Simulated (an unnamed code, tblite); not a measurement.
Forces on BiC₈⁺ at its PBE-D4/def2-SVP geometry. Total charge 1; singlet.

In the def2 sets Bi takes a core potential; there is no spin–orbit coupling. The xTB rows come from tblite. The restricted singlet is unstable towards broken spin symmetry in Hartree–Fock (as tested in another run); at PBE-D4/def2-TZVP this wasn't settled. Another isomer (singlet) lies 0.80 eV lower at PBE0-D4/def2-TZVP; other spin states weren't run for this one.

GFN1-xTB (tblite), largest force 1.85 eV/Å:

```xyz
9
positions Å, forces eV/Å
Bi   -3.030   -0.882    1.410    1.315    0.446   -0.519
C     1.585   -0.218    0.600   -1.441   -0.413    1.046
C    -1.583    0.093    0.047    0.300   -0.322    0.597
C     0.230    0.698   -1.697   -0.264   -0.509    1.141
C     0.542   -0.435    1.273    1.115    0.504   -1.385
C    -0.830    0.573   -1.016    0.596    0.041   -0.323
C    -0.848   -0.478    1.105   -1.278   -0.093   -0.085
C     1.496    0.422   -1.291   -0.049    0.184   -0.062
C     2.440    0.228   -0.430   -0.294    0.163   -0.410
```

GFN2-xTB (tblite), largest force 1.79 eV/Å:

```
Bi 1.039 0.349 -0.393
C -1.350 -0.379 0.893
C 0.653 0.010 -0.012
C 0.181 -0.641 1.355
C 0.675 0.572 -1.554
C 0.269 -0.104 -0.035
C -0.567 -0.193 0.157
C -0.532 0.307 -0.207
C -0.369 0.079 -0.203
```

PBE-D4/def2-TZVP (unnamed code), largest force 0.81 eV/Å:

```
Bi 0.538 0.225 -0.243
C -0.794 -0.075 0.164
C 0.055 -0.126 0.025
C -0.184 -0.178 0.568
C 0.436 0.184 -0.501
C 0.604 -0.049 -0.071
C -0.037 0.011 -0.095
C -0.245 -0.053 0.374
C -0.371 0.061 -0.221
```

Wall time with 9 atoms in the input: PBE-D4/def2-TZVP single point in the unnamed code, 4.6 s on 4 threads on Arm Neoverse V2. The hosts were shared, and the unnamed code was a development build.
